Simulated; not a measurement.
Values are calculated unless marked as measured or tabulated.
Species: Ac36+. Configuration: [Kr] 4d10 4f7 (the NIST ground configuration).

Level of theory: non-relativistic Kohn-Sham, PBE, spin-polarised, spherical densities, point nucleus; open shells are filled with parallel spins first (spin-orbit coupling, left out, can overturn this in heavy ions); relativity is left out, which matters for an element this heavy (a radial shooting solver on a logarithmic mesh with Libxc functionals).

Energy parts (Ry):
part                        energy
total                  -46060.2133
kinetic                 46053.7737
electron-nucleus      -104035.9724
Hartree                 12643.3861
exchange-correlation     -721.4007

Orbitals (lengths in bohr, moments of r in powers of bohr; r(max) is where P^2 peaks):
| orbital | occ. | eigenvalue (Ry) | r(max) |
|---|---|---|---|
| 1s up | 1 | -6986.508 | 0.01128 |
| 1s down | 1 | -6986.509 | 0.01128 |
| 2s up | 1 | -1281.482 | 0.06111 |
| 2s down | 1 | -1281.425 | 0.06111 |
| 2p up | 3 | -1241.502 | 0.04731 |
| 2p down | 3 | -1241.469 | 0.04731 |
| 3s up | 1 | -389.0707 | 0.1653 |
| 3s down | 1 | -388.1049 | 0.1651 |
| 3p up | 3 | -369.8259 | 0.1550 |
| 3p down | 3 | -368.9562 | 0.1548 |
| 3d up | 5 | -333.9626 | 0.1210 |
| 3d down | 5 | -333.3502 | 0.1209 |
| 4s up | 1 | -158.4758 | 0.3538 |
| 4s down | 1 | -157.5778 | 0.3541 |
| 4p up | 3 | -149.6733 | 0.3497 |
| 4p down | 3 | -148.7649 | 0.3501 |
| 4d up | 5 | -133.5067 | 0.3349 |
| 4d down | 5 | -132.5484 | 0.3355 |
| 4f up | 7 | -112.0235 | 0.2786 |
| 4f down | 0 | -110.8795 | 0.2796 |

The highest occupied level is 4f up at -1524.2 eV. Summed over all electrons, <r^2> = 4.055 bohr^2, which gives a Langevin (diamagnetic) susceptibility term of -3.21 x 10^-6 cm^3/mol. Virial ratio -V/T = 2.00014. Spin moment in Bohr magnetons: 7. The density falls to 0.001 e/bohr^3 at r = 1.05 bohr. For comparison, the ionisation energy in NIST's Atomic Spectra Database is 1530 eV (theoretical). In exact Kohn-Sham theory the highest level is minus the ionisation energy, but local and semilocal functionals leave it too shallow, through self-interaction and a potential that decays too fast; potentials with the right tail come closer. The electron density at the nucleus is 5.079e+05 e/bohr^3.

The calculation behind this took 0.14 s on one thread (processor not recorded).
